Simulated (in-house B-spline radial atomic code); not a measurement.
**Rn⁶⁰⁺: [Ne] 3s2 (3p1/2)2 (3p3/2)3 3d9 (with a hole in an inner shell)**

All numbers are computed (Dirac-Hartree-Fock, average of the jj configuration; Fermi nucleus of rms radius 5.6915 fm) with a radial B-spline atomic code at the basis-set limit, not measured.

Screening seen three ways: the hydrogenic charge with the same mean radius, Z_r = [3n² - l(l+1)]/(2<r>), the one with the same energy, Z_e = n√(-2ε), and Slater's rules. Values are occupation-weighted means over j. An effective charge above Z reflects the relativistic contraction of the inner shells.

```
shell  electrons   ε (eV)  <r> (bohr)    Z_r    Z_e  Slater
   1s          2  -103000     0.01504  99.74  87.01   85.70
   2s          2   -21998     0.06226  96.37  80.42   81.85
   2p          6   -19452      0.0571  87.56  75.62   81.85
   3s          2  -8041.1      0.1579  85.48  72.93   75.10
   3p          5  -7344.6      0.1575  79.34  69.70   75.10
   3d          9  -6535.7      0.1438  73.04  65.75   66.20
```

The least bound orbital is 3d5/2 at -6476 eV, while the most diffuse is 3p3/2 (<r> = 0.1635 bohr against 0.1456 bohr): energy order and size order differ.

For the 1s electron the small component carries 10.9 % of the norm, the zero-frequency Breit interaction raises the level by 397.2 eV, self-energy by 267.9 eV, and vacuum polarisation lowers it by 60.74 eV.

The calculation behind this needed 0.35 s of wall time on one thread (processor not recorded).
